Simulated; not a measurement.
Dynamic dipole polarisability and lines of the einsteinium ion Es20+, [Xe] 4f14 5d10 6s1. Calculated with a radial shooting solver on a logarithmic mesh with Libxc functionals: scalar-relativistic Kohn-Sham, LDA (Slater exchange, Perdew-Wang correlation), spin-polarised, spherical densities, finite nucleus; open shells are filled with parallel spins first (spin-orbit coupling, left out, can overturn this in heavy ions); Fermi nuclear charge, rms radius of each element as measured or else 0.836 A^(1/3) + 0.57 fm. Time-dependent linear response with the Hartree and adiabatic LDA kernel, continuum included through the Sternheimer equations, no spin-orbit coupling, so fine structure and intercombination lines are absent. Lines are the poles of the dipole polarisability below minus the highest occupied eigenvalue, found on a grid refined at the orbital gaps; the lowest seven at most are given, and weak or close lines can be missed. The first line takes the name of the lowest orbital gap if no other gap lies below it; otherwise a line is named after a gap within 0.6 % of it, if that gap stands alone.

| photon energy (eV) | alpha (bohr^3) |
|---|---|
| 0 | 0.5358 |
| 6.860 | 0.5391 |
| 34.298 | 0.6525 |
| 61.736 | -2.230 |
| 89.175 | 0.2533 |
| 116.61 | 0.4646 |
| 144.05 | 0.8099 |

Lines (eV, oscillator strength): 59.373 (20.88 nm, 6s-6p), f = 1.00; 149.38 (8.300 nm, unassigned), f = 0.0149; 176.66 (7.018 nm, unassigned), f = 8.08; 186.56 (6.646 nm, unassigned), f = 4.06. Higher lines, where found, are left out when the end of the mesh affects them. Those listed give 91 % of the static polarisability (sum of f/w^2). Orbital energy gaps for comparison: 6s-6p 57.964 eV; 5d-5f 147.30 eV; 5d-5f down 147.66 eV; 5d-6p 183.02 eV; 5d-6p down 184.43 eV.

Run time: the calculation behind this needed 17 s of wall time on one thread (processor not recorded).
